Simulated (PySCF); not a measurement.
# Electron correlation in Fm²⁺ (fermium, charge +2)

[Rn] 5f11 6d1, one real determinant (an excited configuration). Computed with PySCF 2.14 in cc-pVDZ-X2C (9s8p6d4f1g, 100 functions), with scalar relativity by spin-free X2C-1e. Frozen: [Xe] 4f14 5d10; 20 electrons correlated.

| level | correlation energy (mhartree) |
| --- | --- |
| CCSD | -638.71 |
| (T) | -15.81 |
| CCSD(T) | -654.52 |

Diagnostics: T1 = 0.0086, D1 = 0.0399, largest double amplitude 0.088.

The real determinant used has ⟨L²⟩ near 40 against 72 for a pure L term, so it mixes terms. Spin-orbit coupling, absent here, splits the open shell strongly.

Cost of the coupled-cluster step: of the order of 40 core-seconds, for 20 correlated electrons.

The reference is one real determinant that mixes LS terms of this configuration.
